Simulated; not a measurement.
**Cost against result**

The pair of H₂ (SMILES [H][H], atoms 1–2) and CHCl₃ (SMILES ClC(Cl)Cl, atoms 3–7), both closed shells, in one local arrangement (a lower one may exist), relaxed at PBE0-D4/def2-TZVP:

H1  (0.085, -0.325, -2.357)
H2  (0.104, -0.461, -3.091)
Cl3  (-0.998, 1.432, 0.422)
C4  (-0.041, 0.173, 1.193)
Cl5  (-0.717, -1.420, 0.878)
Cl6  (1.642, 0.259, 0.691)
H7  (-0.076, 0.341, 2.264)
(Å)

Interaction energies are counterpoise-corrected; the time is that of the whole pair.

Program: an electronic-structure code. Basis: as named in each row. Cores are frozen in the correlated methods. B3LYP uses VWN-RPA correlation. Extrapolation: Hartree–Fock as exp(−7.88 √X), correlation as X^−2.97.

Times are rough, for one single point on 4 threads of a shared host (Arm Neoverse V1).

The estimate by CCSD(T) at an estimated basis limit (MP2 extrapolated from triple and quadruple zeta, plus CCSD(T) − MP2 in triple zeta) is -1.7 kJ/mol.

| method | basis | time (s) | interaction energy (kJ/mol) | method less estimate |
| --- | --- | --- | --- | --- |
| HF | STO-3G | under 1 | 1.0 | 2.7 |
| PBE-D4 | STO-3G | under 1 | -1.9 | -0.2 |
| SPW92 | def2-SVP | under 1 | -3.0 | -1.3 |
| B3LYP-D4 | 6-31G | under 1 | -1.2 | 0.5 |
| PBE-D4 | def2-SVP | under 1 | -2.7 | -1.0 |
| PBE0-D4 | def2-SVP | under 1 | -2.2 | -0.5 |
| CCSD(T) | def2-SVP | 2 | 0.3 | 2.0 |
| PBE-D4 | def2-TZVPPD | 2 | -2.6 | -0.9 |
| revPBE-D4 | def2-TZVPPD | 2 | -1.8 | -0.1 |
| BLYP-D4 | def2-TZVPPD | 3 | -0.8 | 0.9 |
| PBE0-D4 | def2-TZVPPD | 3 | -2.2 | -0.5 |
| wB97M-V | def2-SVP | 3 | -1.2 | 0.5 |
| B3LYP-D4 | def2-TZVPPD | 3 | -1.3 | 0.4 |
| r2SCAN-D4 | def2-TZVPPD | 6 | -1.2 | 0.5 |
| HSE06-D4 | def2-TZVPPD | 6 | -2.2 | -0.5 |
| B2PLYP | def2-TZVPPD | 6 | 0.3 | 2.0 |
| wB97X-V | def2-TZVPPD | 8 | -2.0 | -0.3 |
| wB97M-V | def2-TZVPPD | 10 | -1.7 | 0.0 |
| B97M-V | def2-TZVPPD | 12 | -1.9 | -0.2 |
| MP2 | def2-QZVPPD | 15 | -1.7 | 0.0 |
| CCSD(T) | def2-TZVPPD | 120 | -1.4 | 0.3 |

T1 diagnostic: at most 0.010.
